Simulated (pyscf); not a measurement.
Optimised with ωB97X-D3(BJ)/def2-SVP in PySCF. MP2 and CC: frozen core, UHF for open shells. ΔMP2 is the change of the MP2 total energy from the triple- to the quadruple-zeta basis.

### Question
For the elementary gas-phase step HO–Al (SMILES [OH][Al]) [singlet] + HO–SiH₃ (SMILES O[SiH3]) → HO–AlH–O–SiH₃ (SMILES [OH][AlH][O][SiH3]) (singlet surface; H–O broken, Al–O, Al–H formed), what barrier and reaction energy does CCSD(T)/def2-TZVPP + ΔMP2(QZVPP) give, measured from the separated reactants?

### Answer
ΔE‡ = 0.94 eV, ΔE = -2.32 eV. Zero-point energy shifts the barrier by -0.12 eV. It is an insertion, with an imaginary mode of 1588i cm⁻¹. On the reactant side the descent ends in an adduct with a Al–O, O–Si contact, 0.56 eV under the separated species and 1.49 eV under the saddle at ωB97X-D3(BJ)/def2-TZVP. What is counted as formed (Al–O) is already present as a longer contact in the reactant adduct; forming that adduct is a step of its own. This is the saddle that the search found; another between the same sides may lie lower. The CCSD(T) − MP2 part came from the unnamed code, without density fitting, on the same reference.
